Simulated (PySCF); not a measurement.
# How methods differ on the ionisation energy of Mt⁹⁷⁺

Mt⁹⁷⁺ [Ne] 3s2 (1S) → Mt⁹⁸⁺ [Ne] 3s1 (2S), as a difference of total energies. Calculation: PySCF 2.14, in an uncontracted even-tempered set (16 s from 43 bohr⁻², ratio 2.5; 13 p from 56 bohr⁻², ratio 2.5; 4 d from 200 bohr⁻², ratio 2.7; 4 f from 300 bohr⁻², ratio 2.7); scalar relativity by spin-free X2C-1e. Correlated levels: outer shells: 1s2 frozen; virtual orbitals above 40 to 60 times the deepest correlated orbital energy dropped. The calculations carry no spin-orbit coupling.

```csv
method,ionisation energy (eV)
UHF,18703.2
LDA,18709.3
PBE,18721.9
PBE0,18717.5
r2SCAN,18704.2
TPSSh,18714.4
BHandHLYP,18712.9
MP2 (outer shells),18706.1
SCS-MP2 (outer shells),18706.2
```

How much does correlation contribute at MP2 (outer shells)?

18706.1 − (18703.2) = 2.9 eV, measured against UHF.

Breit and QED terms and the two-electron picture change are absent.

For comparison: 18700 ± 400 eV (theoretical estimate listed by NIST; NIST Atomic Spectra Database, ionization energies).
